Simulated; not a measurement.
The numbers below are computed, except where a source is named.
Species: K VII. Configuration: [Ne] 3s1.75 3p1 4f0.25 (fractional occupations, a model configuration). Code: a radial shooting solver on a logarithmic mesh with Libxc functionals. Model: non-relativistic Kohn-Sham, TPSS, spin-polarised, spherical densities, point nucleus; open shells are filled with parallel spins first; meta-GGA in the generalised Kohn-Sham scheme.

Local quantities along the radius. ELF = 1/(1 + alpha^2) is the electron localisation function; alpha = (tau - tau_W)/tau_unif compares the Pauli kinetic energy density with that of the uniform gas (summed over spins).

```
   r/bohr * ELF (the largest magnitude, 1, reaches the edge; | marks zero)
 0.003417 |                                                      *
 0.004413 |                                                      *
 0.005701 |                                                      *
 0.007306 |                                                      *
 0.009437 |                                                      *
  0.01219 |                                                      *
  0.01575 |                                                      *
  0.02034 |                                                      *
  0.02628 |                                                      *
  0.03394 |                                                      *
  0.04384 |                                                      *
  0.05618 |                                                    *
  0.07258 |                                               *
  0.09375 |                              *
   0.1211 |              *
   0.1564 |               *
   0.2021 |                              *
    0.261 |                                           *
   0.3372 |                                               *
   0.4321 |                                           *
   0.5582 |                   *
    0.721 |     *
   0.9314 |                        *
    1.203 |                                            *
    1.554 |                          *
    2.007 |*
    2.593 *
    3.323 *
    4.293 *
    5.545 *
```

On this mesh the ELF has minima near r = 0.14, 0.72 bohr, which separate the shells, and maxima near 0.34 (0.87), 1.2 (0.81).

Cost: the run behind this took 0.16 s (wall time) on one thread (processor not recorded).
